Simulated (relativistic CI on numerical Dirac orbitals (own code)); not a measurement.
## Calculated levels, Db

Method of calculation: Dirac-Coulomb-Breit CI, KLI orbitals optimised for each configuration, model QED (radiative potential, 1s self-energy scaled to tabulated hydrogen-like ionisation energies), valence Slater integrals scaled by 0.85, P86 correlation energy added to each configuration (own radial code, finite nucleus).

CI space (outside the closed core [Rn] 5f14): 6d3.7s2, 6d2.7s2.7p, 6d3.7s.7p, 6d4.7s, 6d5, 6d2.7s2.8s, 6d3.7s.7d, 6d2.7s2.8p, 6d2.7s2.9s, 6d2.7s2.7d, 6d2.7s2.6f, 6d2.7s2.9p, 6d2.7s2.8d, 6d2.7s2.10s, 6d2.7s2.7f, 6d2.7s2.10p, 6d4.7p, 6d2.7s2.5g, 6d2.7s2.9d, 6d2.7s2.10d, 6d3.7s.8s, 6d.7s2.7p.7d, 6d.7s2.7p2, 7s2.7p3, 6d.7s.7p3, 7s2.7p2.8s, 6d.7s.7p2.7d, 7s2.7p2.8p, 6d3.7p2, 6d2.7p3, 6d2.7p2.8s, 6d2.7p2.8p, 6d2.7s.7p2, 6d.7s.7p2.8s, 6d2.7p2.7d, 6d.7s.7p2.8p, 6d.7s2.7d2, 7s2.7p.7d2, 6d.7s.7p.7d2, 7s2.7d2.8s, 6d.7s.7d3, 7s2.7d2.8p. Double excitations out of closed p, d and f shells are left out; levels of such configurations are missing from the list, as are those of other unlisted configurations, and high levels can miss mixing partners. These lack a partner that the ground configuration has and come out too high: 6d2.7s2.9s, 6d2.7s2.6f, 6d2.7s2.9p, 6d2.7s2.8d, 6d2.7s2.10s.

The lowest level is 6d3.7s2 4F_3/2, with 68 % of that term; Hund's rules for 6d3.7s2 give 4F with J = 3/2, in agreement.

```csv
No.,Configuration,Term,J,E (cm⁻¹),%,Next component (%),Lifetime (s),jj configuration (%)
1,6d3.7s2,4F,3/2,0.0,68,16 2D,,6d3/2^3 (69)
2,6d3.7s2,4F,5/2,3453.2,83,6 2D,6.97e-01,6d3/2^2 6d5/2 (83)
3,6d2.7s2.7p,4G°,5/2,5586.0,50,29 2F°,,6d3/2^2 7p1/2 (88)
4,6d3.7s2,4F,7/2,6229.3,74,13 2G,3.99e-01,6d3/2^2 6d5/2 (52)
5,6d3.7s2,4P,3/2,6450.3,45,23 2P,1.72e-01,6d3/2^2 6d5/2 (71)
6,6d3.7s2,4P,1/2,6979.6,63,16 2P,3.34e+00,6d3/2^2 6d5/2 (74)
7,6d3.7s2,4F,9/2,8161.4,52,30 2G,7.32e+00,6d3/2^2 6d5/2 (56)
8,6d2.7s2.7p,4F°,3/2,10389.6,44,23 2D°,8.02e-07,6d3/2^2 7p1/2 (61)
9,6d2.7s2.7p,2S°,1/2,10775.2,31,21 4P°,,6d3/2^2 7p1/2 (36)
10,6d3.7s2,4P,5/2,11199.0,73,10 6d4.7s 4P,1.37e-01,6d3/2 6d5/2^2 (49)
11,6d2.7s2.7p,4D°,1/2,11904.1,45,23 6d3.7s.7p 4D°,,6d3/2 6d5/2 7p1/2 (44)
12,6d2.7s2.7p,2D°,5/2,11957.1,25,18 4G°,,6d3/2 6d5/2 7p1/2 (75)
13,6d3.7s2,2G,7/2,12064.9,70,15 4F,,6d3/2 6d5/2^2 (61)
14,6d2.7s2.7p,4D°,3/2,12078.4,30,25 2D°,,6d3/2 6d5/2 7p1/2 (58)
15,6d2.7s2.7p,4G°,7/2,12455.9,62,10 2F°,,6d3/2 6d5/2 7p1/2 (77)
16,6d3.7s2,2D,3/2,12781.4,40,26 4P,,6d3/2 6d5/2^2 (78)
17,6d3.7s2,2H,9/2,13509.8,48,28 4F,2.42e-01,6d3/2 6d5/2^2 (40)
18,6d3.7s2,2P,1/2,14209.9,67,13 4P,,6d3/2 6d5/2^2 (72)
19,6d3.7s2,2D,5/2,15572.4,72,12 6d4.7s 2D,,6d3/2 6d5/2^2 (53)
20,6d2.7s2.7p,4F°,5/2,15643.5,38,11 4D°,6.24e-07,6d3/2 6d5/2 7p1/2 (40)
21,6d3.7s.7p,6G°,3/2,16617.6,23,23 6d2.7s2.7p 4D°,5.18e-07,6d3/2^2 7p3/2 (40)
22,6d2.7s2.7p,4G°,9/2,17382.6,28,25 2G°,,6d3/2 6d5/2 7p1/2 (57)
23,6d4.7s,6D,1/2,18310.1,78,9 4P,,6d3/2^4 7s (30)
24,6d3.7s2,2H,11/2,18539.0,92,3 6d2.7s.7p2 2H,3.92e-01,6d3/2 6d5/2^2 (92)
25,6d2.7s2.7p,4F°,7/2,18920.1,34,17 4D°,5.08e-07,6d3/2 6d5/2 7p1/2 (27)
26,6d3.7s2,2F,5/2,18938.7,66,10 2D,,6d3/2 6d5/2^2 (46)
27,6d4.7s,6D,3/2,19366.9,78,6 4P,,6d3/2^3 6d5/2 7s (52)
28,6d2.7s2.7p,4D°,5/2,19785.8,29,25 6d3.7s.7p 6G°,3.46e-07,6d3/2^2 6d5/2 7s 7p1/2 (35)
29,6d2.7s2.7p,4D°,1/2,19822.6,72,12 6d3.7s.7p 4D°,1.27e-07,6d3/2^2 7p3/2 (65)
30,6d3.7s2,2F,7/2,19878.0,74,10 6d4.7s 2F,,6d3/2 6d5/2^2 (73)
```

Energies count from the lowest computed level; ° marks odd parity; lifetimes are radiative, by E1, M1, E2 decay to levels of this space only; some are left blank where a channel outside the calculation adds to the decay or the decay crosses a small, uncertain gap. Filled j subshells are mostly left out of the jj labels.

The mean weight of the leading LS term, summed over parents, in these 30 levels is 55 %, and that of the leading jj configuration (from the same eigenvectors) 58 %.

For a near-neutral ion this model can misplace configurations by up to about 10,000 cm⁻¹ (more where the count of f electrons changes) and terms by 10 to 25 % of their spread. Rates follow the energies as ν³ (E1, M1) or ν⁵ (E2), so they and the lifetimes can be off by large factors. The fine structure of a lone outer electron comes out too small, for d and f at times inverted, and misplaced configurations move strength between like terms.

LS names give the leading component of a level, which can be under half, so a name can repeat, a term be missing and a line seem to break the LS rules.

Time and hardware: the calculation behind this took 11 s of wall time on one thread of Arm Neoverse V2. The host was shared with other jobs, which can slow a run.
